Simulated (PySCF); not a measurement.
CH₈AlAs, neutral, multiplicity 1. Atoms are numbered in the order given.

```xyz
11

Al     0.7820    -1.3830     0.0000
H      1.6027    -1.2326     1.3707
H      1.6027    -1.2326    -1.3707
C     -0.9307    -2.3644     0.0000
H     -0.7328    -3.4509     0.0000
H     -1.5443    -2.1572    -0.8923
H     -1.5443    -2.1572     0.8923
As    -0.0910     1.1177     0.0000
H     -0.9450     1.6396     1.1331
H     -0.9450     1.6396    -1.1331
H      0.9273     2.2332     0.0000
```

Geometry optimised at PBE0-D3(BJ)/def2-SVP.

Method: PBE/def2-TZVP run with PySCF.

Atomic charges (e):

```
atom  meta-Löwdin  Löwdin  Mulliken    IAO
----  -----------  ------  --------  -----
Al1          0.29   -0.17      0.25   0.46
H2          -0.15   -0.11     -0.13  -0.20
H3          -0.15   -0.11     -0.13  -0.20
C4          -0.64   -0.53     -0.59  -0.80
H5           0.13    0.14      0.13   0.16
H6           0.12    0.13      0.12   0.15
H7           0.12    0.13      0.12   0.15
As8          0.20    0.51     -0.05   0.27
H9           0.03    0.00      0.09   0.01
H10          0.03    0.00      0.09   0.01
H11          0.03    0.00      0.09   0.01
```
